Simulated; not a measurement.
The seaborgium ion Sg+ inside a hard spherical wall (all orbitals vanish at R), configuration held at [Rn] 5f14 6d3 7s2 and not refilled when levels cross. Method: scalar-relativistic Kohn-Sham, PBE, spin-polarised, spherical densities, point nucleus; open shells are filled with parallel spins first (spin-orbit coupling, left out, can overturn this in heavy ions); computed with a radial shooting solver on a logarithmic mesh with Libxc functionals. Eigenvalues in eV for spin up, with the zero of energy where the potential of the charges vanishes at infinity; a dash marks a level that is unbound or too diffuse for the functional's potential to be trusted. A positive occupied level is held by the wall or, in an anion where self-interaction has pushed it up, behind a barrier. The pressure on the wall is -dE/dV.

| R (bohr) | E (hartree) | kinetic (hartree) | e(6p) | e(5f) | e(7s) | e(6d) | e(7p, empty) | e(7d, empty) | pressure (GPa) |
|---|---|---|---|---|---|---|---|---|---|
| free | -40534.0038 | 51909.213 | -49.829 | -38.864 | -14.866 | -12.525 | -7.146 | - | 0 |
| 20 | -40534.0038 | 51909.214 | -49.829 | -38.864 | -14.866 | -12.525 | -7.146 | - | < 0.0001 |
| 10 | -40534.0037 | 51909.214 | -49.827 | -38.862 | -14.865 | -12.523 | -7.129 | -1.595 | 0.000873 |
| 8 | -40534.0031 | 51909.223 | -49.792 | -38.826 | -14.837 | -12.492 | -6.975 | -0.291 | 0.0430 |
| 5 | -40533.9129 | 51909.906 | -48.135 | -37.053 | -13.102 | -10.949 | -2.855 | 11.257 | 13.2 |
| 4 | -40533.5686 | 51911.822 | -45.055 | -33.611 | -8.468 | -7.601 | 5.862 | 27.656 | 101 |
| 3.5 | -40533.0215 | 51914.520 | -41.963 | -30.052 | -2.310 | -3.694 | 16.402 | 44.606 | 314 |
| 3 | -40531.6482 | 51920.952 | -36.405 | -23.664 | 11.051 | 4.069 | 37.469 | 75.045 | 1120 |
| 2.5 | -40527.7133 | 51938.504 | -24.470 | -10.798 | 43.133 | 21.487 | 83.320 | 135.23 | 4960 |
| 1.5 | -40455.0145 | 52213.962 | 124.86 | 100.42 | 410.61 | 223.15 | 529.17 | 644.99 | 254000 |

Run times: 10 timed runs behind this took 0.36 to 0.42 s of wall time each (median 0.39 s), on one thread (processor not recorded).
